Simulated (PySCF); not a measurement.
Ga(NCMe)Me3, C5H12GaN.
SMILES: `CC#[N]->[Ga]([CH3])([CH3])[CH3]`

Computed, not measured: TDDFT wB97X-D/def2-SVPD, vertical, gas phase, core orbitals frozen in the response in PySCF 2.14.0, density-fitted response routines. Isolated species at its PBE0-D3(BJ)/def2-SVP geometry, gas phase. Relativistic effects, spin–orbit coupling among them, are left out although an element past zinc is present.

```tsv
state	E (eV)	λ (nm)	ν̃ (cm⁻¹)	f	main configurations (H = HOMO, L = LUMO)
S1	6.14	201.9	49520	0.0011	H→L+1/L+2 (≥74%), H-1→L+1/L+2 (≥22%)
S2	6.16	201.1	49720	0.017	H→L+1/L+2 (≥52%), H-1→L+1/L+2 (≥38%)
S3	6.17	201.0	49750	0.015	H-1→L+1/L+2 (≥71%), H→L+1/L+2 (≥20%)
S4	6.28	197.4	50650	0.113	H-1→L+1/L+2 (56%), H→L+1/L+2 (42%)
S5	6.47	191.7	52160	0.058	H→L (56%), H→L+3 (37%)
S6	6.49	191.2	52310	0.059	H-1→L (55%), H-1→L+3 (37%)
S7	7.14	173.6	57590	0.018	H→L+3 (34%), H→L (29%), H→L+4 (22%)
S8	7.16	173.3	57710	0.018	H-1→L+3 (34%), H-1→L (29%), H-1→L+4 (22%)
S9	7.80	159.0	62880	0.0034	H→L+6 (40%), H-1→L+5 (37%)
S10	7.85	157.9	63350	0.030	H→L+6 (23%), H-1→L+5 (21%), H-1→L+9 (20%)
S11	7.86	157.7	63420	0.028	H-1→L+6 (22%), H→L+5 (22%), H→L+9 (22%)
S12	7.89	157.1	63660	0.0000	H-9→L+1/L+2 (≥34%), H-10→L+1/L+2 (≥33%)
S13	7.98	155.4	64350	0.0000	H→L+5 (38%), H-1→L+6 (32%)
S14	8.20	151.2	66130	0.0005	H-1→L+6 (18%), H→L+3 (15%), H→L+9 (14%)
```

Triplets, Tamm–Dancoff:

```json
{"state": "T1", "E (eV)": "5.92", "λ (nm)": "209.3", "main configurations (H = HOMO, L = LUMO)": "H→L+1/L+2 (≥46%), H-1→L+1/L+2 (≥34%)"}
{"state": "T2", "E (eV)": "6.04", "λ (nm)": "205.2", "main configurations (H = HOMO, L = LUMO)": "H→L+1/L+2 (≥42%), H-1→L+1/L+2 (≥39%)"}
{"state": "T3", "E (eV)": "6.05", "λ (nm)": "205.1", "main configurations (H = HOMO, L = LUMO)": "H-1→L+1/L+2 (≥40%), H→L+1/L+2 (≥40%)"}
```

The lowest singlet lies at 6.14 eV (202 nm, ultraviolet) and is very weak; its leading configuration is HOMO→LUMO+1/LUMO+2 (≥74%). The strongest level in the table is S4 at 6.28 eV (197 nm, f = 0.113). S2/S3 and S10/S11 lie within about 0.01 eV of each other in each set. Löwdin shares by element: HOMO (one of a set within 0.03 eV) carbon 53% or more, gallium 20%, hydrogen 5% or more (atoms not listed hold the other 23%); LUMO carbon 50% or more, gallium 18%, hydrogen 8% or more (atoms not listed hold the other 24%). Of the 14 states listed, 9 reach f = 0.01 and 2 stay under 0.0005. Weighted by f, the mean energy of these states is 6.69 eV. Orbital energies (eV): HOMO-3 -11.70, HOMO-2 -11.22, HOMO-1 -8.40, HOMO -8.39, LUMO 1.39, LUMO+1 1.47, LUMO+2 1.47. Orbitals of the list HOMO-3 to LUMO+2 that lie within 0.01 eV of each other are written together with a slash and their weights summed (≥ marks a lower bound); for degenerate orbitals outside that list single weights are arbitrary. Only the lowest 15 singlets were computed, as vertical energies without vibronic structure. The highest level found (8.22 eV, f 0.0013 so far) is left out, since the window may have cut off a degenerate partner.

Time and hardware: the TDDFT wB97X-D/def2-SVPD run behind this (19 atoms in its input) needed 1.7 min of wall time on one thread of Arm Neoverse V2, with a peak memory of 1.4 GiB. The host was shared with other jobs.
